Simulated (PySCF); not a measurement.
Al(Me)2(OH)(OH2) (C2H9AlO2), SMILES O.[CH3][Al]([CH3])[OH] (of its parts, which are bonded in the computed structure), neutral, multiplicity 1.

The structure is a stationary point at B3LYP-D3(BJ)/def2-SVP. The structure was generated by enumeration; whether it is a known compound was not checked. Other conformers were not sampled.

Method: C-PCM-M06-2X/def2-SVP (PySCF).

The values are the electrostatic part of the solvation free energy, E(continuum) − E(gas) at the gas-phase geometry, in a cavity of scaled van der Waals radii (PySCF's table); cavitation and dispersion terms are not included. A continuum can't describe solvent molecules that bind to the metal. In vacuum the orbital gap is 9.49 eV. The dipole moment in vacuum is 2.17 D.

Computed values in water (ε = 78.36), acetone (ε = 20.49), chlorobenzene (ε = 5.70):
| solvent | ε | ΔG(elec) (kcal/mol) | dipole (D) | gap (eV) |
|---|---|---|---|---|
| water | 78.36 | -8.9 | 2.59 | 9.95 |
| acetone | 20.49 | -8.5 | 2.57 | 9.94 |
| chlorobenzene | 5.70 | -7.3 | 2.51 | 9.90 |
